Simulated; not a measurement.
## Relaxing a trial structure of CH2ClGeSi+

The starting geometry of this gas-phase singlet was optimised with GFN2-xTB.

```xyz
6

C    -3.1952    0.7745    1.9720
Cl   -0.0066   -0.0282    2.2401
Ge   -1.1677    1.7216    2.1313
Si   -3.1042   -0.4705    0.6434
H    -3.3270    0.3517    2.9722
H    -3.9132    1.5836    1.8214
```

Task: Predict what it relaxes into with r2SCAN-D4/def2-SVP.

Result: A new bond forms, giving a structure with Cl2 bridging Ge3 and Si4, given below by its coordinates. Distances that change by over a tenth: C1–Ge3 (2.24 → 1.99 Å), Cl2–Ge3 (2.10 → 2.43 Å). Contacts that close: Cl2–Si4 (3.51 → 2.33 Å).

The energy falls by 0.66 eV over 13 steps:

```
step  E − E(last) (eV)
   1             0.656
   2             0.539
   4             0.332
   5             0.178
   6             0.059
   8             0.004
   9             0.001
  10             0.000
  12             0.000
  13             0.000
```

Final geometry (Å):

```xyz
6

C    -3.0737    0.9294    1.9851
Cl   -0.5223   -0.3434    1.9096
Ge   -1.3640    1.9126    2.2542
Si   -2.5969   -0.5088    0.8599
H    -3.1586    0.4479    2.9895
H    -3.9984    1.4952    1.7821
```

No frequencies were run, so the end isn't proven a minimum. Run with an electronic-structure code, 31 s on 2 threads of Arm Neoverse V2, with other jobs on the host.
